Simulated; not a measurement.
Ga III, 29 electrons, occupied as [Ar] 3d9.75 4s1.25 (fractional occupations, a model configuration).

Calculated with a radial shooting solver on a logarithmic mesh with Libxc functionals: Dirac Kohn-Sham, PBE, spin-unpolarised, spherical densities, finite nucleus; open shells are shared between the two j in proportion to 2j + 1; Fermi nuclear charge, rms radius 3.9973 fm.

Energy parts (eV):
part                       energy
total                  -52868.845
kinetic                 53919.880
electron-nucleus      -126927.389
Hartree                 22178.513
exchange-correlation    -2039.847

Orbitals (lengths in bohr, moments of r in powers of bohr; r(max) is where P^2 peaks):
| orbital | occ. | eigenvalue (eV) | <1/r> | <r> | r(max) | <r^2> |
|---|---|---|---|---|---|---|
| 1s1/2 | 2 | -10249.82 | 31.30 | 0.04860 | 0.03178 | 0.003178 |
| 2s1/2 | 2 | -1284.612 | 6.885 | 0.2176 | 0.1825 | 0.05591 |
| 2p1/2 | 2 | -1139.782 | 6.844 | 0.1883 | 0.1445 | 0.04356 |
| 2p3/2 | 4 | -1112.126 | 6.669 | 0.1918 | 0.1474 | 0.04507 |
| 3s1/2 | 2 | -170.6079 | 2.195 | 0.6508 | 0.5644 | 0.4891 |
| 3p1/2 | 2 | -123.7635 | 2.066 | 0.6702 | 0.5611 | 0.5296 |
| 3p3/2 | 4 | -120.1236 | 2.024 | 0.6808 | 0.5693 | 0.5464 |
| 3d3/2 | 3.9 | -41.6109 | 1.681 | 0.7848 | 0.5301 | 0.7934 |
| 3d5/2 | 5.85 | -41.1369 | 1.669 | 0.7902 | 0.5330 | 0.8047 |
| 4s1/2 | 1.25 | -26.6721 | 0.6364 | 2.055 | 1.763 | 4.807 |

The highest occupied level is 4s1/2 at -26.672 eV. The electron density at the nucleus is 2.825e+04 e/bohr^3.

Run time: the calculation behind this needed 0.08 s on one thread (processor not recorded).
